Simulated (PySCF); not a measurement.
Isomers of C3H13FOSi3.

All values: PBE0/pcSseg-1 (PySCF) at GFN2-xTB geometries, gas phase, one conformer each.

Problem. Rank by the lowest IAO charge on any atom, lowest value first.
A. `[CH3:1][Si@:2]([OH:3])([CH2:4][SiH3:5])[CH2:6][SiH2:7][F:8]` with C1–Si2–O3–H -174°, C1–Si2–C4–Si5 -179°, C1–Si2–C6–Si7 60°, Si2–C6–Si7–F8 54°
B. `[CH3:1][O:2][CH2:3][Si:4]([SiH3:5])([SiH3:6])[CH2:7][F:8]` with C1–O2–C3–Si4 -175°, O2–C3–Si4–Si5 171°, C3–Si4–C7–F8 180°
C. `[CH3:1][O:2][C@@H:3]([F:4])[SiH2:5][SiH2:6][CH2:7][SiH3:8]` with C1–O2–C3–F4 67°, O2–C3–Si5–Si6 -40°, C3–Si5–Si6–C7 -50°, Si5–Si6–C7–Si8 -62°
D. `[CH3:1][C@@H:2]([OH:3])[CH2:4][SiH2:5][SiH2:6][SiH2:7][F:8]` with C1–C2–O3–H -52°, C1–C2–C4–Si5 -166°, C2–C4–Si5–Si6 62°, C4–Si5–Si6–Si7 11°, Si5–Si6–Si7–F8 135°

Solution. A (-0.884 e), C (-0.805 e), D (-0.558 e), B (-0.390 e).

Problem. Rank by HOMO–LUMO gap, lowest first.
A. `[CH3:1][C@@H:2]([OH:3])[CH2:4][SiH2:5][SiH2:6][SiH2:7][F:8]` with C1–C2–O3–H -52°, C1–C2–C4–Si5 -166°, C2–C4–Si5–Si6 62°, C4–Si5–Si6–Si7 11°, Si5–Si6–Si7–F8 135°
B. `[CH3:1][O:2][CH2:3][Si:4]([SiH3:5])([SiH3:6])[CH2:7][F:8]` with C1–O2–C3–Si4 -175°, O2–C3–Si4–Si5 171°, C3–Si4–C7–F8 180°
C. `[CH3:1][Si@:2]([OH:3])([CH2:4][SiH3:5])[CH2:6][SiH2:7][F:8]` with C1–Si2–O3–H -174°, C1–Si2–C4–Si5 -179°, C1–Si2–C6–Si7 60°, Si2–C6–Si7–F8 54°
D. `[CH3:1][O:2][C@@H:3]([F:4])[SiH2:5][SiH2:6][CH2:7][SiH3:8]` with C1–O2–C3–F4 67°, O2–C3–Si5–Si6 -40°, C3–Si5–Si6–C7 -50°, Si5–Si6–C7–Si8 -62°

Solution. B (7.23 eV), A (7.72 eV), D (8.00 eV), C (8.48 eV).

Problem. Rank by the highest IAO charge on any atom, lowest value first.
A. `[CH3:1][O:2][C@@H:3]([F:4])[SiH2:5][SiH2:6][CH2:7][SiH3:8]` with C1–O2–C3–F4 67°, O2–C3–Si5–Si6 -40°, C3–Si5–Si6–C7 -50°, Si5–Si6–C7–Si8 -62°
B. `[CH3:1][C@@H:2]([OH:3])[CH2:4][SiH2:5][SiH2:6][SiH2:7][F:8]` with C1–C2–O3–H -52°, C1–C2–C4–Si5 -166°, C2–C4–Si5–Si6 62°, C4–Si5–Si6–Si7 11°, Si5–Si6–Si7–F8 135°
C. `[CH3:1][Si@:2]([OH:3])([CH2:4][SiH3:5])[CH2:6][SiH2:7][F:8]` with C1–Si2–O3–H -174°, C1–Si2–C4–Si5 -179°, C1–Si2–C6–Si7 60°, Si2–C6–Si7–F8 54°
D. `[CH3:1][O:2][CH2:3][Si:4]([SiH3:5])([SiH3:6])[CH2:7][F:8]` with C1–O2–C3–Si4 -175°, O2–C3–Si4–Si5 171°, C3–Si4–C7–F8 180°

Solution. D (+0.460 e), A (+0.603 e), B (+0.821 e), C (+1.277 e).

All values together:

| SMILES | μ (D) | HOMO (eV) | LUMO (eV) | lowest IAO charge (e) | highest IAO charge (e) | lowest Hirshfeld charge (e) | highest Hirshfeld charge (e) |
| --- | --- | --- | --- | --- | --- | --- | --- |
| C[Si@](O)(C[SiH3])C[SiH2]F | 1.23 | -8.16 | 0.32 | -0.884 (C) | +1.277 (Si) | -0.309 (O) | +0.446 (Si) |
| C[C@@H](O)C[SiH2][SiH2][SiH2]F | 4.69 | -8.02 | -0.31 | -0.558 (F) | +0.821 (Si) | -0.229 (F) | +0.305 (Si) |
| CO[C@@H](F)[SiH2][SiH2]C[SiH3] | 1.97 | -8.10 | -0.10 | -0.805 (C) | +0.603 (Si) | -0.242 (C) | +0.308 (Si) |
| COC[Si]([SiH3])([SiH3])CF | 3.41 | -7.80 | -0.57 | -0.390 (O) | +0.460 (Si) | -0.134 (F) | +0.212 (Si) |

Conformers: `[CH3:1][Si@:2]([OH:3])([CH2:4][SiH3:5])[CH2:6][SiH2:7][F:8]` with C1–Si2–O3–H -174°, C1–Si2–C4–Si5 -179°, C1–Si2–C6–Si7 60°, Si2–C6–Si7–F8 54°; `[CH3:1][C@@H:2]([OH:3])[CH2:4][SiH2:5][SiH2:6][SiH2:7][F:8]` with C1–C2–O3–H -52°, C1–C2–C4–Si5 -166°, C2–C4–Si5–Si6 62°, C4–Si5–Si6–Si7 11°, Si5–Si6–Si7–F8 135°; `[CH3:1][O:2][C@@H:3]([F:4])[SiH2:5][SiH2:6][CH2:7][SiH3:8]` with C1–O2–C3–F4 67°, O2–C3–Si5–Si6 -40°, C3–Si5–Si6–C7 -50°, Si5–Si6–C7–Si8 -62°; `[CH3:1][O:2][CH2:3][Si:4]([SiH3:5])([SiH3:6])[CH2:7][F:8]` with C1–O2–C3–Si4 -175°, O2–C3–Si4–Si5 171°, C3–Si4–C7–F8 180°.

Timing: 4 timed runs behind this (PBE0/pcSseg-1 NMR shielding; inputs of 21 atoms) took 82 s to 4.3 min of wall time each, on one thread of Arm Neoverse N1 or Intel Xeon at 2.5 GHz. The hosts were shared, so the times are rough.
